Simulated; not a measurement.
Results of a calculation; reference values are marked as such.
Pa2+, 89 electrons, occupied as [Rn] 5f2 7p1 (not the ground configuration).

Code: a radial shooting solver on a logarithmic mesh with Libxc functionals. Model: Dirac Kohn-Sham, LDA (Slater exchange, VWN5 correlation), spin-unpolarised, spherical densities, point nucleus; open shells fill j = l - 1/2 first.

Energy parts (hartree):
| part | energy |
|---|---|
| total | -27287.4691 |
| kinetic | 33280.7553 |
| electron-nucleus | -70267.5311 |
| Hartree | 10154.1312 |
| exchange-correlation | -454.8245 |

Orbitals (lengths in bohr, moments of r in powers of bohr; <r^-3> diverges for s and p1/2):
| orbital | occ. | eigenvalue (hartree) | <r^2> | <r^4> | <r^-3> | small-component weight |
|---|---|---|---|---|---|---|
| 1s1/2 | 2 | -4142.577 | 0.0002698 | 2.075e-07 | - | 1.24e-01 |
| 2s1/2 | 2 | -770.9242 | 0.003984 | 0.00002833 | - | 2.92e-02 |
| 2p1/2 | 2 | -743.1636 | 0.002752 | 0.00001627 | - | 2.93e-02 |
| 2p3/2 | 4 | -609.9899 | 0.003919 | 0.00003019 | 33930 | 2.49e-02 |
| 3s1/2 | 2 | -194.2336 | 0.02578 | 0.001010 | - | 1.00e-02 |
| 3p1/2 | 2 | -181.6270 | 0.02319 | 0.0008583 | - | 9.96e-03 |
| 3p3/2 | 4 | -151.0363 | 0.02934 | 0.001347 | 8372 | 8.66e-03 |
| 3d3/2 | 4 | -130.9843 | 0.02204 | 0.0008553 | 1489 | 8.55e-03 |
| 3d5/2 | 6 | -124.7406 | 0.02368 | 0.0009737 | 1153 | 8.23e-03 |
| 4s1/2 | 2 | -49.48718 | 0.1200 | 0.02067 | - | 3.62e-03 |
| 4p1/2 | 2 | -43.83506 | 0.1199 | 0.02112 | - | 3.52e-03 |
| 4p3/2 | 4 | -35.89562 | 0.1479 | 0.03194 | 2193 | 3.01e-03 |
| 4d3/2 | 4 | -26.86658 | 0.1478 | 0.03379 | 365.0 | 2.80e-03 |
| 4d5/2 | 6 | -25.40262 | 0.1568 | 0.03792 | 275.1 | 2.68e-03 |
| 4f5/2 | 6 | -13.53504 | 0.1519 | 0.04152 | 67.27 | 2.34e-03 |
| 4f7/2 | 8 | -13.15762 | 0.1564 | 0.04393 | 63.04 | 2.29e-03 |
| 5s1/2 | 2 | -11.33515 | 0.5206 | 0.3809 | - | 1.15e-03 |
| 5p1/2 | 2 | -9.15954 | 0.5682 | 0.4622 | - | 1.06e-03 |
| 5p3/2 | 4 | -7.30019 | 0.7028 | 0.7081 | 511.3 | 8.84e-04 |
| 5d3/2 | 4 | -4.12486 | 0.9041 | 1.241 | 69.41 | 6.93e-04 |
| 5d5/2 | 6 | -3.85144 | 0.9634 | 1.411 | 51.56 | 6.55e-04 |
| 6s1/2 | 2 | -2.23656 | 2.532 | 9.156 | - | 2.79e-04 |
| 6p1/2 | 2 | -1.61018 | 3.168 | 14.73 | - | 2.23e-04 |
| 6p3/2 | 4 | -1.29993 | 4.060 | 24.26 | 82.79 | 1.75e-04 |
| 5f5/2 | 2 | -0.65304 | 2.767 | 16.24 | 5.139 | 2.72e-04 |
| 5f7/2 | 0 | -0.62593 | 2.922 | 18.25 | 4.681 | 2.60e-04 |
| 6d3/2 | 0 | -0.59733 | 8.190 | 106.2 | 6.570 | 8.61e-05 |
| 7s1/2 | 0 | -0.59466 | 13.72 | 265.2 | - | 5.55e-05 |
| 6d5/2 | 0 | -0.57183 | 8.799 | 122.1 | 4.798 | 8.01e-05 |
| 7p1/2 | 1 | -0.45090 | 18.67 | 491.6 | - | 4.14e-05 |
| 7p3/2 | 0 | -0.40061 | 22.63 | 714.3 | 14.10 | 3.54e-05 |
| 6f5/2 | 0 | -0.19240 | 40.74 | 2476 | 0.2827 | 2.07e-05 |
| 6f7/2 | 0 | -0.19086 | 41.45 | 2560 | 0.2777 | 2.10e-05 |

The highest occupied level is 7p1/2 at -12.270 eV. The configuration is held as typed, so some empty levels lie below it. The density falls to 0.001 e/bohr^3 at r = 4.69 bohr. Summed over all electrons, <r^2> = 71.47 bohr^2, which gives a Langevin (diamagnetic) susceptibility term of -56.6 x 10^-6 cm^3/mol.

Timing: the run behind this took 0.24 s of wall time on one thread (processor not recorded).
